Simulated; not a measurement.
Exchange energies: the exact (Fock) value of the Kohn-Sham orbitals and density-functional approximations, as 100 (|E| - |E exact|)/|E exact|, negative where the magnitude is too small. Species: Og [Rn] 5f14 6d10 7s2 7p6; N4+ [He] 2s1; Lr+ [Rn] 5f14 7s2. Calculated with a radial shooting solver on a logarithmic mesh with Libxc functionals: non-relativistic Kohn-Sham, exchange-only LDA, spin-polarised, spherical densities, point nucleus. Every spin shell is full or empty, so the densities are truly spherical. Functionals are evaluated on that one density, not self-consistently.

functional             Og       N4+       Lr+
exact (hartree)  -645.552  -4.63745  -519.408
LDA                 -3.22    -13.28     -3.35
PBE                 -0.35     -1.30     -0.29
PBEsol              -1.57     -5.59     -1.58
PW91                0.00     -0.99     +0.07
G96                 +0.45     -0.12     +0.51
TPSS                -0.54     +0.36     -0.45
revTPSS             -0.90     +0.23     -0.85
Tao-Mo              -0.84     +0.48     -0.79

Time and hardware: 3 timed runs behind this took 0.11 to 0.51 s of wall time each, on one thread (processor not recorded).
